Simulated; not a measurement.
`NC1BN1` + H–F → `FC1BN1` + NH₃  (substitution at a C–N bond)

Computed with an electronic-structure code on PBE0-D4/def2-TZVP structures; ΔE is electronic, products minus reactants. CCSD(T)/CBS adds triple-zeta CCSD(T) − MP2 to the extrapolated MP2 energy (def2 sets, frozen cores). This one scheme is used for every species. DFT in def2-TZVPP. One conformer a species, not always the lowest.

`NC1BN1`:

```xyz
9

N     0.897    0.842   -0.768
C     0.486   -0.065    0.247
B    -0.849    0.051    1.039
N    -0.728   -0.899    0.093
H     0.147    1.438   -1.089
H     1.316    0.381   -1.566
H     1.340   -0.591    0.674
H    -1.594    0.535    1.824
H    -1.014   -1.693   -0.453
```

H–F:

```xyz
2

F     0.374   -0.009   -0.267
H    -0.374    0.009    0.267
```

`FC1BN1`:

```xyz
7

F     1.082    0.193    1.448
C     0.335   -0.427    0.463
B    -0.964    0.235   -0.054
N     0.198    0.309   -0.744
H     0.635   -1.471    0.413
H    -2.097    0.572   -0.034
H     0.811    0.589   -1.491
```

NH₃:

Z-matrix (Å, degrees):
```
N
H 1 1.013
H 1 1.013 2 107.1
H 1 1.013 2 107.1 3 -114.5
```

```csv
species,ωB97M-V energy (Eh)
`NC1BN1`,-175.43162
H–F,-100.46072
`FC1BN1`,-219.34348
NH₃,-56.55141
```

Problem. Work out ΔE.

Solution. ΔE = (-219.34348) + (-56.55141) − (-175.43162) − (-100.46072) = -0.00255 Eh = -6.7 kJ/mol. CCSD(T)/CBS gives +3.5 kJ/mol.

Largest T1 diagnostic among the species: 0.014.

The D4 term adds +4.9 kJ/mol with B3LYP and +2.6 kJ/mol with PBE0; it sums over pairs of atoms, weighted by their polarisabilities, and B3LYP, whose exchange is more repulsive, gets the larger term. In def2-TZVPP, CCSD(T) changes the Hartree–Fock value by +15.9 kJ/mol (the triples alone add +1.7 kJ/mol) and MP2 changes it by +23.0 kJ/mol.

B3LYP here is the variant with VWN-RPA as its local correlation; programs differ in this.

Wall times of runs on species here (2 to 9 atoms): PBE0-D4/def2-TZVPP single point (4 runs), 0.15 to 1.9 s each on 2 threads; CCSD(T)/def2-TZVPP single point (4 runs), 0.25 to 32 s each on 2 threads, plus one NVIDIA H100 GPU for one of the runs; wB97M-V/def2-TZVPP single point (4 runs), 0.55 to 7.5 s each on 2 threads; PBE0-D4/def2-TZVP relaxation (4 runs), 0.76 to 21 s each on 2 threads. They ran on AMD EPYC 7R13 or Arm Neoverse V1 (where recorded). Some hosts and some GPUs were shared, and the program was a development build.
